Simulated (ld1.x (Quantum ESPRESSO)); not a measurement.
Which change was made? (Po, PAW)

```
Element                 : polonium (Po)
Generator               : ld1.x (Quantum ESPRESSO) 7.5
Type                    : PAW
Functional              : PBE
Relativity              : fully relativistic
Frozen core             : [Xe] 4f14
Valence charge          : 16
Reference configuration : 5d10 6s2 6p3 (charge +1)
Partial waves           : 6s (bound): rcut 1.65, rcutus 1.90 bohr; 6s channel at -0.15 Ry: rcut 1.65, rcutus 1.90 bohr; 6p (bound): rcut 2.10, rcutus 2.30 bohr; 6p channel at -0.15 Ry: rcut 2.10, rcutus 2.30 bohr; 5d (bound): rcut 1.35, rcutus 1.85 bohr; 5d channel at -2.55 Ry: rcut 1.35, rcutus 1.85 bohr; 5f channel at 0.2 Ry: rcut 1.90, rcutus 2.30 bohr; 5f channel at 1.35 Ry: rcut 1.90, rcutus 2.30 bohr
Local potential         : all-electron potential smoothed inside 1.40 bohr (lloc = -2)
Core correction         : a·sin(br)/r model core inside 1.10 bohr
Augmentation charge     : BESSEL, radius 1.25 bohr
```

Open shells are filled in proportion to 2j + 1 (rel_dist='average').

Cutoffs, loose and tight: the cutoffs (Ry, on a coarse ladder) from which the occupation-weighted sum of valence levels, in a spherical-Bessel basis at the reference potential, stays within 10 and 1 mRy of its value at 400 Ry. They do not see the model core or the augmentation charge, which bear on the density cutoff. Test errors are all-electron minus pseudo excitation energies from the reference, over the configurations 5d10 6s2 6p4; 5d10 6s2 6p2; 5d10 6s2 6p1; 5d9 6s2 6p4; 5d10 6s2 6p4.3; 5d10 6s1 6p4; 5d10 6s2 6p3.5; variants that change the core or the reference have their own tests. The largest error is taken over the tests solved by every variant that gives reliable tests at all, those not shown here included: 5d10 6s2 6p1; 5d10 6s2 6p2; 5d10 6s2 6p4.

The base gives: outcome: generated; bound ghosts: not determined; largest test error (meV): +1.9.

Task: After one change the result is: outcome: failed: new_paw_hamiltonian: negative rho. Which change was it?
A. all radii but the core radius scaled by about 1.11 (s 2.12, p 2.56, d 2.06, f 2.56 bohr, rcut 1.84/2.34/1.50/2.12); local potential all-electron potential smoothed inside 1.56 bohr (lloc = -2); augmentation BESSEL, radius 1.40 bohr
B. all radii but the core radius scaled by about 0.90 (s 1.70, p 2.06, d 1.66, f 2.06 bohr, rcut 1.48/1.88/1.22/1.70); local potential all-electron potential smoothed inside 1.26 bohr (lloc = -2); augmentation BESSEL, radius 1.12 bohr
C. all radii but the core radius scaled by about 1.39 (s 2.64, p 3.20, d 2.58, f 3.20 bohr, rcut 2.30/2.92/1.88/2.64); local potential all-electron potential smoothed inside 1.94 bohr (lloc = -2); augmentation BESSEL, radius 1.74 bohr

Result: B. The others give: all radii but the core radius scaled by about 1.11 (s 2.12, p 2.56, d 2.06, f 2.56 bohr, rcut 1.84/2.34/1.50/2.12); local potential all-electron potential smoothed inside 1.56 bohr (lloc = -2); augmentation BESSEL, radius 1.40 bohr → outcome: generated; bound ghosts: not determined; largest test error (meV): +5.0 | all radii but the core radius scaled by about 1.39 (s 2.64, p 3.20, d 2.58, f 3.20 bohr, rcut 2.30/2.92/1.88/2.64); local potential all-electron potential smoothed inside 1.94 bohr (lloc = -2); augmentation BESSEL, radius 1.74 bohr → outcome: failed: compute_chi: n is too large.

Timing: 4 timed runs behind this (2 unconverged or failed) lasted 0.2 to 4.9 s of wall time each, on one thread (processor not recorded).
